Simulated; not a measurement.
Reactions of `F[SiH2][AlH][Cl]`.

Isolated molecules relaxed with PBE0-D4/def2-TZVP; ΔE leaves out vibrations. CCSD(T)/CBS adds triple-zeta CCSD(T) − MP2 to the extrapolated MP2 energy (def2 sets, frozen cores). This one scheme is used for every species. For Ge outer-core shells are correlated without core-valence functions, which leaves a few kJ/mol of doubt a bond. Scalar relativity is left out up to krypton. Each species was taken in one conformer, which may not be the lowest.

Task: Order these by ΔE at CCSD(T)/CBS, lowest first. (An estimate is asked.)
A. `F[SiH2][AlH][Cl]` + CH₃SH → `C[S][AlH][Cl]` + `F[SiH3]`
B. `F[SiH2][AlH][Cl]` + `[SiH3][NH][AlH][Cl]` → `[Cl][AlH][Cl]` + `F[SiH2][AlH][NH][SiH3]`
C. `F[SiH2][AlH][Cl]` + `N[SiH3]` → `F[SiH2][AlH][NH][SiH3]` + HCl
D. `F[SiH2][AlH][Cl]` + `CO[SiH](Cl)C#N` → `N#C[SiH](Cl)[SiH2]F` + `C[O][AlH][Cl]`
E. `F[SiH2][AlH][Cl]` + `O[SiH](F)F` → `F[SiH2]O[SiH](F)F` + `[AlH2][Cl]`
F. `F[SiH2][AlH][Cl]` + `B[CH]([SiH3])[GeH3]` → `F[SiH2][AlH][GeH3]` + `BC([SiH3])Cl`
G. `F[SiH2][AlH][Cl]` + `[CH3][GeH]` → `[SiH3][AlH][Cl]` + `[CH3][Ge][F]`
H. `F[SiH2][AlH][Cl]` + `CO[SiH2]S` → `CO[SiH2]S[SiH2]F` + `[AlH2][Cl]`

Result: E (-137.7 kJ/mol), A (-122.4 kJ/mol), H (-83.1 kJ/mol), D (-25.6 kJ/mol), G (-11.5 kJ/mol), B (+1.4 kJ/mol), C (+56.6 kJ/mol), F (+220.3 kJ/mol).

Largest T1 diagnostic: 0.013, for `[CH3][Ge][F]`.

Wall times of runs on species here: PBE0-D4/def2-TZVP vibrational analysis (19 runs), 1.5 s to 4.4 min each. They ran on 2 to 4 threads of various AMD EPYC, Arm Neoverse and Intel Xeon processors (where recorded), plus one NVIDIA H100 GPU for one of the runs. Some shared hosts and GPUs; development build.
